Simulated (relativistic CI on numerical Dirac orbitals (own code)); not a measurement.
**Sensitivity of the levels of Lr¹⁹⁺ to α and to the nuclear radius**

Calculated at this level of theory: Dirac-Coulomb-Breit CI, KLI orbitals optimised for each configuration, derivatives by finite differences, unscaled Slater integrals, QED left out (own radial code, finite nucleus).

Configurations in the expansion (outside the closed core [Xe] 4f14 5d10): 5f4 6s2, 5f6, 5f5 6s, 5f3 6s2 7s, 5f2 6s2 7s2. The list is cut by size and lacks configurations that can hold low levels.

With x = (α/α₀)² − 1 an excitation energy changes as ω = ω₀ + qx; K = 2q/ω₀ is the relative enhancement. Terms are leading LS components, so labels can repeat. The field-shift factor is F = δν/δ⟨r²⟩ for the transition from the lowest level.

Lowest level 5f4 6s2 5I_4.

| Level | ω₀ (cm⁻¹) | q (cm⁻¹) | K | F (GHz/fm²) |
| --- | --- | --- | --- | --- |
| 5f4 6s2 5I_5 | 19638.6 | 21230 | 2.16 | 12.5 |
| 5f4 6s2 3F_2 | 21173.4 | -4441 | -0.42 | -0.363 |
| 5f4 6s2 5I_6 | 32263.9 | 27180 | 1.69 | 16.8 |
| 5f4 6s2 3G_4 | 34824.1 | 14580 | 0.837 | 10.6 |
| 5f4 6s2 5F_1 | 35609.0 | 18640 | 1.05 | 12.7 |
| 5f4 6s2 3K_7 | 38867.6 | 24160 | 1.24 | 16.1 |
| 5f4 6s2 5F_3 | 41260.2 | 19120 | 0.927 | 13.3 |
| 5f4 6s2 5G_2 | 42586.8 | 18210 | 0.855 | 13 |
| 5f4 6s2 3K_8 | 43198.0 | 21160 | 0.98 | 15.1 |
| 5f4 6s2 5G_3 | 44586.9 | 18490 | 0.829 | 13.2 |
| 5f4 6s2 5S_2 | 46534.8 | 22320 | 0.959 | 15.3 |
| 5f4 6s2 3G_5 | 53247.9 | 23890 | 0.897 | 16.9 |
| 5f4 6s2 3K_6 | 54291.5 | 36160 | 1.33 | 23.4 |

At this charge energies of transitions that change n are usually good to better than 1 %, and those within a shell (Δn = 0) to a few per cent. Terms inside the open d or f shell come out 10 to 20 % too wide with unscaled integrals.
